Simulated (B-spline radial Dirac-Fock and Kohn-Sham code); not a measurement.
# Energy-loss ionisation edge N2 (4p1/2) of Ts

System: the free tennessine atom in the configuration [Rn] 5f14 6d10 7s2 7p5 (predicted ground configuration). The computed values come from a radial atomic solver: the first Born approximation with generalised oscillator strengths from a Dirac-Hartree-Slater potential (longitudinal and transverse terms; continuum final states only, so no white lines or fine structure). The edge is taken at 3371.8 eV (orbital energy of the model).

Partial cross sections σ(β, Δ) in barn, integrated over a window Δ above the edge and up to the collection semi-angle β, for parallel illumination:

```csv
E₀ (kV),β (mrad),Δ = 25 eV,Δ = 50 eV,Δ = 100 eV,Δ = 200 eV,Δ = 300 eV
60,50,0.792,1.69,3.50,6.60,9.44
60,100,1.93,4.74,10.7,19.9,28.2
80,5,0.0170,0.0339,0.0667,0.126,0.180
80,100,?,?,?,?,?
100,5,0.0209,0.0416,0.0816,0.154,0.220
100,10,0.0784,0.156,0.307,0.582,0.832
100,50,0.871,1.90,3.98,7.51,10.7
100,100,1.88,4.89,11.4,21.1,29.9
120,50,0.891,1.97,4.17,7.85,11.2
120,100,1.86,4.93,11.6,21.5,30.5
200,5,0.0425,0.0838,0.164,0.310,0.444
200,50,0.951,2.22,4.87,9.12,13.0
200,100,1.79,4.93,11.9,22.1,31.4
300,100,1.72,4.76,11.5,21.5,30.6
```

Task: Give the row for 80 kV and 100 mrad.

Result: 1.91 b for 25 eV, 4.83 b for 50 eV, 11.1 b for 100 eV, 20.6 b for 200 eV, 29.2 b for 300 eV.
